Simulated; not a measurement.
Results of a calculation; reference values are marked as such.
Species: Pa0.375+. Configuration: [Hg] 5f2 6p(1/2: 2, 3/2: 3.625) 6d1 7s2 (fractional occupations, a model configuration). Level of theory: Dirac Kohn-Sham, PBE, spin-unpolarised, spherical densities, point nucleus; open shells fill j = l - 1/2 first (a radial shooting solver on a logarithmic mesh with Libxc functionals).

Normalised radial functions P(r) = r R(r) (large component), r in bohr:

| r | 6p3/2 | 6d3/2 |
|---|---|---|
| 0.001045 | 0.0012 | 0.0000 |
| 0.001438 | 0.0022 | 0.0000 |
| 0.001965 | 0.0039 | 0.0001 |
| 0.002706 | 0.0068 | 0.0002 |
| 0.003727 | 0.0119 | 0.0003 |
| 0.005132 | 0.0204 | 0.0007 |
| 0.007068 | 0.0340 | 0.0015 |
| 0.009733 | 0.0546 | 0.0032 |
| 0.0133 | 0.0825 | 0.0067 |
| 0.01831 | 0.1169 | 0.0137 |
| 0.02522 | 0.1473 | 0.0271 |
| 0.03473 | 0.1524 | 0.0498 |
| 0.04782 | 0.1019 | 0.0827 |
| 0.06586 | -0.0194 | 0.1171 |
| 0.08998 | -0.1624 | 0.1279 |
| 0.1239 | -0.2070 | 0.0785 |
| 0.1706 | -0.0340 | -0.0435 |
| 0.235 | 0.2402 | -0.1653 |
| 0.3236 | 0.2553 | -0.1479 |
| 0.4457 | -0.1251 | 0.0538 |
| 0.6137 | -0.4484 | 0.2637 |
| 0.8384 | -0.2051 | 0.2331 |
| 1.155 | 0.4420 | -0.0764 |
| 1.59 | 0.8422 | -0.4425 |
| 2.19 | 0.7170 | -0.6248 |
| 3.016 | 0.3590 | -0.5720 |
| 4.153 | 0.1076 | -0.3879 |
| 5.673 | 0.0181 | -0.1929 |
| 7.813 | 0.0013 | -0.0637 |
| 10.76 | 0.0000 | -0.0122 |

6p3/2: eigenvalue -23.209 eV, 4 radial nodes at r = 0.0631, 0.177, 0.409, 0.934 bohr, <r> = 1.93 bohr, 90 % of the charge inside 2.78 bohr. 6d3/2: eigenvalue -5.080 eV, 3 radial nodes at r = 0.154, 0.416, 1.08 bohr, <r> = 3.02 bohr, 90 % of the charge inside 4.66 bohr.

Run time: the run behind this took 0.31 s on one thread (processor not recorded).
